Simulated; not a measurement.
Th17+, 73 electrons, occupied as [Xe] 4f14 5d5 (the NIST ground configuration).

All-electron calculation, Dirac Kohn-Sham, relativistic LDA (MacDonald-Vosko exchange, VWN5 correlation), spin-unpolarised, spherical densities, finite nucleus; open shells fill j = l - 1/2 first; Fermi nuclear charge, rms radius 5.7848 fm. Program: a radial shooting solver on a logarithmic mesh with Libxc functionals.

Energy parts (hartree):
| part | energy |
|---|---|
| total | -26353.0303 |
| kinetic | 31735.2661 |
| electron-nucleus | -66704.5794 |
| Hartree | 8986.8526 |
| exchange-correlation | -370.5696 |

Orbitals (lengths in bohr, moments of r in powers of bohr):
orbital  occ.  eigenvalue (hartree)      <r>
1s1/2       2             -4011.165  0.01418
2s1/2       2             -753.7048  0.05874
2p1/2       2             -727.7048  0.04769
2p3/2       4             -603.4829  0.05758
3s1/2       2             -197.9147   0.1527
3p1/2       2             -185.9179   0.1435
3p3/2       4             -157.4085   0.1613
3d3/2       4             -137.9744   0.1392
3d5/2       6             -132.0799   0.1445
4s1/2       2             -58.46407   0.3322
4p1/2       2             -53.05385   0.3306
4p3/2       4             -45.65596   0.3662
4d3/2       4             -36.89876   0.3632
4d5/2       6             -35.51598   0.3740
4f5/2       6             -23.96755   0.3639
4f7/2       8             -23.61001   0.3692
5s1/2       2             -21.45374   0.6812
5p1/2       2             -19.31333   0.7044
5p3/2       4             -17.43125   0.7697
5d3/2       4             -14.14685   0.8320
5d5/2       1             -13.82899   0.8510

The highest occupied level is 5d5/2 at -376.31 eV. For comparison, the ionisation energy in NIST's Atomic Spectra Database is 389 eV (theoretical). In exact Kohn-Sham theory the highest level is minus the ionisation energy, but local and semilocal functionals leave it too shallow, through self-interaction and a potential that decays too fast; potentials with the right tail come closer. Summed over all electrons, <r^2> = 14.10 bohr^2, which gives a Langevin (diamagnetic) susceptibility term of -11.2 x 10^-6 cm^3/mol. The electron density at the nucleus is 5.125e+06 e/bohr^3. The density falls to 0.001 e/bohr^3 at r = 1.90 bohr.

Beside tabulated values, note that spin-unpolarised runs miss the spin-polarisation part of the exchange energy of open shells.

Time and hardware: the calculation behind this took 0.16 s on one thread (processor not recorded).
